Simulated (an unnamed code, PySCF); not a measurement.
Species: H$_{4}$O$_{2}$ (charge +1, doublet). It need not be the lowest isomer of its formula. 
Geometry from a B3LYP-D3(BJ)/def2-TZVP (unnamed code) optimisation:
```
O
H 1 0.9738
H 1 0.9746 2 111.55
H 1 1.0721 2 116.19 3 134.12
O 4 1.4272 1 172.49 2 -161.19
H 5 0.9847 4 121.81 1 -144.09
```
Charge +1, spin multiplicity 2.

Total electronic energies in hartree. Correlated levels leave the core frozen unless marked. Open shells are spin-unrestricted. Spin-orbit coupling is left out. Non-relativistic. Basis-set limits of correlation are two-point, X^-3; Hartree-Fock from the larger set. [CCSD(T)-MP2]/basis is that difference in the basis named.

| level | program | energy (Eh) |
|---|---|---|
| SVWN5/def2-TZVPD | unnamed code | -151.42257 |
| BP86-D3(BJ)/def2-TZVPD | PySCF + dftd3 | -152.54542 |
| B97M-V/def2-TZVPD | unnamed code | -152.48948 |
| BHLYP-D3(BJ)/def2-TZVPD | unnamed code + dftd3 | -152.47167 |
| MP2/cc-pwCVTZ | unnamed code | -152.26275 |
| MP2/def2-TZVPPD | unnamed code | -152.25978 |
| RI-MP2/def2-TZVPPD | unnamed code | -152.25968 |
| CCSD(T)/6-31G* | unnamed code | -152.06084 |
| RI-MP2/CBS(aug-cc-pVTZ,aug-cc-pVQZ)+[CCSD(T)-MP2]/aug-cc-pVTZ | unnamed code | -152.3634 |

Totals of different functionals don't rank their quality; only differences between species are comparable.
